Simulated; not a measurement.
Values are calculated unless marked as measured or tabulated.
Species: Er2+. Configuration: [Xe] 4f11 6p1 (not the ground configuration). Code: a radial shooting solver on a logarithmic mesh with Libxc functionals. Model: scalar-relativistic Kohn-Sham, r2SCAN, spin-polarised, spherical densities, finite nucleus; open shells are filled with parallel spins first (spin-orbit coupling, left out, can overturn this in heavy ions); meta-GGA in the generalised Kohn-Sham scheme; Fermi nuclear charge, rms radius 5.2516 fm.

X-ray form factor f0, the Fourier transform of the density (f0(0) = 66):

sin(theta)/lambda (1/angstrom),f0 (electrons)
0.05,65.123
0.1,62.910
0.15,60.043
0.2,56.864
0.25,53.515
0.3,50.149
0.4,43.918
0.5,38.691
0.6,34.350
0.8,27.524
1,22.594
1.25,18.573
1.5,16.068
2,12.579

The calculation behind this needed 0.24 s on one thread (processor not recorded).
